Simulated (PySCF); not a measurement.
[Ni(NCS)(NH3)5]+ holds Ni(II), d8, at total charge +1. The structure is a PBE0-D3(BJ)/def2-SVP geometry optimised for multiplicity 3; coordination octahedral, point group C1, metal–donor distances 2.10–2.16 Å.

Method (PySCF 2.14, density fitting): CASSCF(8,5) with orbitals averaged over all microstates of the shell, strongly contracted NEVPT2 on the averaged canonical orbitals; basis x2c-TZVPall on the metal, x2c-SVPall elsewhere; spin-free X2C; gas phase; spin-orbit coupling by state interaction with the mean-field operator over all roots.

CASSCF energies above the lowest CASSCF root:

```json
{"state": "3A2g-like", "CASSCF / cm⁻¹": "0"}
{"state": "3T2g-like", "CASSCF / cm⁻¹": "7558"}
{"state": "3T2g-like", "CASSCF / cm⁻¹": "7716"}
{"state": "3T2g-like", "CASSCF / cm⁻¹": "8084"}
{"state": "3T1g-like", "CASSCF / cm⁻¹": "13250"}
{"state": "3T1g-like", "CASSCF / cm⁻¹": "13380"}
{"state": "3T1g-like", "CASSCF / cm⁻¹": "13500"}
{"state": "1Eg-like", "CASSCF / cm⁻¹": "18363"}
{"state": "1Eg-like", "CASSCF / cm⁻¹": "18394"}
{"state": "1T2g-like", "CASSCF / cm⁻¹": "25212"}
{"state": "1T2g-like", "CASSCF / cm⁻¹": "25389"}
{"state": "1T2g-like", "CASSCF / cm⁻¹": "25594"}
{"state": "3T1g-like", "CASSCF / cm⁻¹": "28799"}
{"state": "3T1g-like", "CASSCF / cm⁻¹": "28855"}
{"state": "3T1g-like", "CASSCF / cm⁻¹": "29143"}
{"state": "1A1g-like", "CASSCF / cm⁻¹": "29367"}
{"state": "1T1g-like", "CASSCF / cm⁻¹": "31934"}
{"state": "1T1g-like", "CASSCF / cm⁻¹": "32251"}
{"state": "1T1g-like", "CASSCF / cm⁻¹": "32443"}
{"state": "1Eg-like", "CASSCF / cm⁻¹": "37123"}
{"state": "1Eg-like", "CASSCF / cm⁻¹": "37590"}
{"state": "1T2g-like", "CASSCF / cm⁻¹": "37861"}
```

Task: How does dynamic correlation (SC-NEVPT2) move these states?

Result: 
```tsv
state	NEVPT2 / cm⁻¹	shift / cm⁻¹
3A2g-like	0	0
3T2g-like	10387	+2829
3T2g-like	10630	+2914
3T2g-like	11109	+3025
3T1g-like	17796	+4546
3T1g-like	17860	+4481
3T1g-like	18084	+4585
1Eg-like	16400	-1964
1Eg-like	16406	-1989
1T2g-like	26203	+990
1T2g-like	26456	+1068
1T2g-like	26768	+1174
3T1g-like	29916	+1117
3T1g-like	29964	+1109
3T1g-like	30279	+1136
1A1g-like	28013	-1354
1T1g-like	32414	+480
1T1g-like	32806	+555
1T1g-like	33120	+678
1Eg-like	40165	+3042
1Eg-like	40810	+3220
1T2g-like	40839	+2978
```

NEVPT2 lifts 3T2g-like from 7716 to 10630 cm⁻¹; on the d shell alone it tends to overshoot states that fill the eg-type orbitals. The geometry optimisation stopped short of its thresholds.

Time and hardware: the PySCF run behind this (24 atoms in its input) needed 60 s (wall time) on one thread of Intel Xeon Platinum 8259CL, with a peak memory of 0.98 GiB. The host was shared with other jobs.
